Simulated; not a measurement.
C2H3AlN, SMILES `[C-]#[N+][Al-][CH3]` (lower singlet) (charge -1, multiplicity 1). This singlet lies 1.21 eV below the relaxed triplet at the level frozen-core CCSD(T)/aug-cc-pVTZ // PBE0-D3(BJ)/def2-TZVPD.

Cartesian coordinates (Å):
```xyz
7

C      2.7480    -0.0260     0.9525
N      1.8189    -0.3219     0.3071
Al     0.4123    -0.9561    -0.8941
C     -1.0419     0.1567    -0.0100
H     -1.1280    -0.1050     1.0550
H     -0.7826     1.2249    -0.0504
H     -2.0267     0.0274    -0.4732
```
Charge -1, spin multiplicity 1.

Frozen-core energies in aug-cc-pVDZ from the program at a geometry from PBE0-D3(BJ)/def2-TZVPD; the HF reference has <S^2> = 0.00 (restricted, and unstable towards unrestricted orbitals) and the T1 diagnostic is 0.016.

```tsv
level	energy (Ha)	difference from CCSDT(Q) (mHa)
HF	-373.88465	565.49
MP2	-374.38851	61.63
CCSD	-374.42401	26.13
CCSD(T)	-374.44728	2.86
CCSDT	-374.44819	1.95
CCSDT(Q)	-374.45014	0.00
```
